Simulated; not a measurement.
Molecule: C$_{3}$H$_{6}$O$_{2}$, charge 0, multiplicity 1. SMILES: CCC(=O)O
Geometry from a B3LYP-D3(BJ)/def2-TZVP optimisation:
```
C
H 1 1.0935
H 1 1.0935 2 105.43
C 1 1.5070 2 107.32 3 -114.19
O 4 1.2029 1 126.18 2 -123.55
O 4 1.3557 5 122.34 1 -180.00
H 6 0.9700 4 106.89 5 0.00
C 1 1.5211 2 111.58 3 121.31
H 8 1.0897 1 111.03 2 -179.08
H 8 1.0897 9 107.47 1 121.61
H 8 1.0904 9 108.45 10 117.05
```

Wanted: enthalpy of formation at 298 K, in kcal/mol. Conventions: valence correlation only; 6-31G* and kin with 6d, 5d where marked; open shells spin-unrestricted; LANL2DZ all-electron up to Ne; non-relativistic; no spin-orbit coupling; 6-311+G** with 5d; no dispersion term unless named. CBS(X,Y): correlation extrapolated as X^-3; Hartree-Fock from the larger set. [CCSD(T)-MP2]/basis is that difference in the basis named. First-principles rows: single points at B3LYP-D3(BJ) geometries, with unscaled harmonic terms from B3LYP/6-31G* at its own minima, enthalpies of formation by atomisation with measured atoms.

Measured values: CRC Handbook, as tabulated in the package chemicals; they hold spin-orbit and core effects, anharmonicity and other conformers. 

Value to compare with, the measured value: -108.9 kcal/mol.

```tsv
level	program	enthalpy of formation at 298 K (kcal/mol)	error
PBE/STO-3G	unnamed code	-265.2	-156.3
PBE/3-21G	unnamed code	-112.7	-3.8
PBE/LANL2DZ	unnamed code	-84.4	24.5
PBE/6-31G*	unnamed code	-138.0	-29.1
PBE/def2-SVP	unnamed code	-148.0	-39.1
PBE/6-311+G**	unnamed code	-129.8	-20.9
PBE/def2-TZVPD	unnamed code	-134.8	-25.9
RI-MP2/CBS(aug-cc-pVTZ,aug-cc-pVQZ)+[CCSD(T)-MP2]/aug-cc-pVTZ	unnamed code	-107.1	1.8
```

Among the 6 habitual levels, PBE/STO-3G lies farthest from the measured value (-156.3 kcal/mol) and PBE/3-21G nearest (-3.8); 1 of 6 lie above it, and their mean absolute error is 45.6 kcal/mol, the median 26.8. One case shows no general order.

The sets are all those run for this method; left out are runs that failed, that the program found above a lower state of the same kind, or whose <S^2> lies over 0.5 above the pure value.
